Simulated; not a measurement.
Stretching the Sn1–H2 bond in H2Sn (SMILES [SnH2]) (multiplicity 1 held, fragments rigid). Energies count from the point at 1.780 Å.
Geometry at that point (charge 0, multiplicity 1):
```json
[
 {"atom": "Sn", "x (Å)": "0.0066", "y (Å)": "-0.0006", "z (Å)": "0.0477"},
 {"atom": "H", "x (Å)": "-0.1750", "y (Å)": "-1.2509", "z (Å)": "-1.2068"},
 {"atom": "H", "x (Å)": "-0.1544", "y (Å)": "1.2789", "z (Å)": "-1.1799"}
]
```

```json
[
 {"level": "R-HF/def2-SVP", "energy at R = 5.697 Å (eV)": "5.942", "minus FCI/def2-SVP": "3.271", "cost": "-"},
 {"level": "U-HF/def2-SVP", "energy at R = 5.697 Å (eV)": "1.940", "minus FCI/def2-SVP": "-0.730", "cost": "-"},
 {"level": "R-MP2/def2-SVP", "energy at R = 5.697 Å (eV)": "3.759", "minus FCI/def2-SVP": "1.088", "cost": "-"},
 {"level": "U-MP2/def2-SVP", "energy at R = 5.697 Å (eV)": "2.455", "minus FCI/def2-SVP": "-0.215", "cost": "-"},
 {"level": "R-SCS-MP2/def2-SVP", "energy at R = 5.697 Å (eV)": "3.326", "minus FCI/def2-SVP": "0.656", "cost": "-"},
 {"level": "U-SCS-MP2/def2-SVP", "energy at R = 5.697 Å (eV)": "2.540", "minus FCI/def2-SVP": "-0.130", "cost": "-"},
 {"level": "R-CCSD/def2-SVP", "energy at R = 5.697 Å (eV)": "2.911", "minus FCI/def2-SVP": "0.241", "cost": "-"},
 {"level": "U-CCSD/def2-SVP", "energy at R = 5.697 Å (eV)": "2.644", "minus FCI/def2-SVP": "-0.027", "cost": "-"},
 {"level": "R-CCSD(T)/def2-SVP", "energy at R = 5.697 Å (eV)": "2.219", "minus FCI/def2-SVP": "-0.452", "cost": "-"},
 {"level": "U-CCSD(T)/def2-SVP", "energy at R = 5.697 Å (eV)": "2.659", "minus FCI/def2-SVP": "-0.012", "cost": "-"},
 {"level": "R-CCSDT/def2-SVP", "energy at R = 5.697 Å (eV)": "2.675", "minus FCI/def2-SVP": "0.004", "cost": "-"},
 {"level": "R-CCSDT(Q)/def2-SVP", "energy at R = 5.697 Å (eV)": "2.664", "minus FCI/def2-SVP": "-0.006", "cost": "-"},
 {"level": "CASSCF(2,2)/def2-SVP", "energy at R = 5.697 Å (eV)": "2.456", "minus FCI/def2-SVP": "-0.215", "cost": "-"},
 {"level": "SC-NEVPT2 on CASSCF(2,2)/def2-SVP", "energy at R = 5.697 Å (eV)": "2.554", "minus FCI/def2-SVP": "-0.116", "cost": "×1"},
 {"level": "FIC-NEVPT4(SD) on CASSCF(2,2)/def2-SVP", "energy at R = 5.697 Å (eV)": "2.627", "minus FCI/def2-SVP": "-0.044", "cost": "×1"},
 {"level": "FIC-MRCISD on CASSCF(2,2)/def2-SVP", "energy at R = 5.697 Å (eV)": "2.655", "minus FCI/def2-SVP": "-0.015", "cost": "-"},
 {"level": "FIC-MRCISD+Q on CASSCF(2,2)/def2-SVP", "energy at R = 5.697 Å (eV)": "2.669", "minus FCI/def2-SVP": "-0.001", "cost": "×1"},
 {"level": "FCI/def2-SVP", "energy at R = 5.697 Å (eV)": "2.670", "minus FCI/def2-SVP": "0.000", "cost": "-"}
]
```

 Full CI is exact for the correlated electrons in its own basis alone.

The rows run from 1.940 (U-HF/def2-SVP) to 5.942 eV (R-HF/def2-SVP). In def2-SVP the value moves R-HF 5.942, R-MP2 3.759, R-CCSD 2.911, R-CCSD(T) 2.219, a shift of -3.723 from R-HF to R-CCSD(T). With the bond this far stretched, coupled cluster on a closed-shell reference fails: R-CCSD ends 0.241 eV too high and R-CCSD(T) falls 0.452 eV below full CI (2.670 eV), so neither value is the true energy of breaking the bond.

R- and RO- levels are restricted; in cc, def2 and unpolarised 6-31G sets they are followed outwards from rest. Unrestricted levels (U-) break spin symmetry where that is lower. Active spaces are followed from a long bond inwards. Full CI gives the lowest state of the spin. Curves can end on different states.

Cores are frozen in the correlated methods. Filled d and f shells under p-block atoms count as core.

Doubts at one or more of the structures used: a restricted determinant that unrestricted orbitals would lower (R-HF/def2-SVP, R-MP2/def2-SVP, R-SCS-MP2/def2-SVP, R-CCSD/def2-SVP, R-CCSD(T)/def2-SVP, R-CCSDT/def2-SVP, R-CCSDT(Q)/def2-SVP); a spin-contaminated determinant (U-HF/def2-SVP, U-MP2/def2-SVP, U-SCS-MP2/def2-SVP, U-CCSD/def2-SVP, U-CCSD(T)/def2-SVP); other coupled-cluster roots lie near (R-CCSD/def2-SVP, R-CCSD(T)/def2-SVP, R-CCSDT/def2-SVP, R-CCSDT(Q)/def2-SVP); T1 above 0.05 (R-CCSD/def2-SVP, U-CCSD/def2-SVP, R-CCSD(T)/def2-SVP, U-CCSD(T)/def2-SVP, R-CCSDT/def2-SVP, R-CCSDT(Q)/def2-SVP).

Programs: an electronic-structure code.  In def2 rows elements past Kr take small-core potentials, without spin–orbit coupling.

Costs are rough ratios of core time to FIC-NEVPT4(SD) on CASSCF(2,2)/def2-SVP (about 1.0 s over the structures, on one shared machine); a dash marks a level with no comparable run of its own.
